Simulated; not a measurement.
Computed with frozen-core CCSD(T)/def2-SVP // B3LYP-D3(BJ)/def2-SVP. The restricted HF reference is unstable towards unrestricted orbitals.

Input:
```yaml
crystal:
  periodic: [false, false, false]
  atoms:
    - { symbol: Si, position_ang: [0.001309, 0.660178, 1.070313] }
    - { symbol: Al, position_ang: [0.000517, -0.766198, -1.237234] }
    - { symbol: Al, position_ang: [-1.376528, -1.625028, 0.956696] }
    - { symbol: Al, position_ang: [-2.218727, 0.597674, -0.412741] }
    - { symbol: Al, position_ang: [-0.004053, -0.793377, 3.236347] }
    - { symbol: Al, position_ang: [-1.388203, 2.865752, 0.978231] }
    - { symbol: Al, position_ang: [2.223881, 0.587839, -0.408669] }
    - { symbol: Al, position_ang: [0.006303, 1.961321, -1.262135] }
    - { symbol: Al, position_ang: [1.369253, -1.631129, 0.959357] }
    - { symbol: Al, position_ang: [-2.256306, 0.610223, 2.375084] }
    - { symbol: Al, position_ang: [0.002222, 2.110467, 3.418202] }
    - { symbol: Al, position_ang: [1.400524, 2.859602, 0.980622] }
    - { symbol: Al, position_ang: [2.256173, 0.600149, 2.379243] }
    - { symbol: N, position_ang: [-0.003246, -1.864502, -3.021901] }
    - { symbol: H, position_ang: [-0.007205, -2.872739, -2.83783] }
    - { symbol: H, position_ang: [-0.830749, -1.646726, -3.585986] }
    - { symbol: H, position_ang: [0.824835, -1.653407, -3.587699] }
basis:
  gaussian: { orbitals: def2-SVP }
correlation:
  method: ccsd_t
```

Output:

```
Functional definition: HF
2363 factors; integrals over basis functions are off by at most 1.2e-3 eV
mean field evaluation 1: about -88352.3067 eV, gradient 3.2e1 eV
mean field evaluation 2: about -88352.3465 eV, gradient 3.2e1 eV
mean field evaluation 4: about -88356.1058 eV, gradient 7.8e0 eV
mean field evaluation 8: about -88356.4326 eV, gradient 3.7e-1 eV
mean field evaluation 16: about -88353.1984 eV, gradient 2.9e1 eV
mean field evaluation 32: about -88351.5017 eV, gradient 1.6e-1 eV
mean field evaluation 64: about -88348.9810 eV, gradient 2.2e1 eV
mean field -88356.43375201 eV, -3247.0390502446 hartree, gradient 4.3e-6 eV, S^2 0.000000; 0 other end points of the search recorded, 0 dependent functions left out; unrestricted orbitals would lower it
66 core orbitals not correlated
reference -88356.43375201 eV, -3247.0390502446 hartree; 24, 24 occupied and 173, 173 virtual orbitals, 2363 factors
second order -36.90618800 eV of doubles, -0.00000000 eV of singles
cycle   1  -28.17195277 eV  change     8.7e0 eV  update   6.4e-1
cycle   2  -32.61597133 eV  change    -4.4e0 eV  update   4.6e-1
cycle   3  -32.94322036 eV  change   -3.3e-1 eV  update   5.4e-2
cycle   4  -32.93474488 eV  change    8.5e-3 eV  update   2.0e-2
cycle   5  -32.96027943 eV  change   -2.6e-2 eV  update   1.0e-2
cycle   6  -32.97562272 eV  change   -1.5e-2 eV  update   5.4e-3
cycle   7  -32.96384855 eV  change    1.2e-2 eV  update   3.0e-3
cycle   8  -32.95975549 eV  change    4.1e-3 eV  update   1.3e-3
cycle   9  -32.96126499 eV  change   -1.5e-3 eV  update   4.9e-4
cycle  10  -32.96186718 eV  change   -6.0e-4 eV  update   2.9e-4
cycle  11  -32.96162353 eV  change    2.4e-4 eV  update   1.0e-4
cycle  12  -32.96168441 eV  change   -6.1e-5 eV  update   5.8e-5
cycle  13  -32.96172430 eV  change   -4.0e-5 eV  update   2.0e-5
perturbative correction -3.79025545 eV, -0.1392893186 hartree
Total energy: -88393.18573176 eV, -3248.3896605890 hartree
```

Cost: roughly 9 core-minutes.
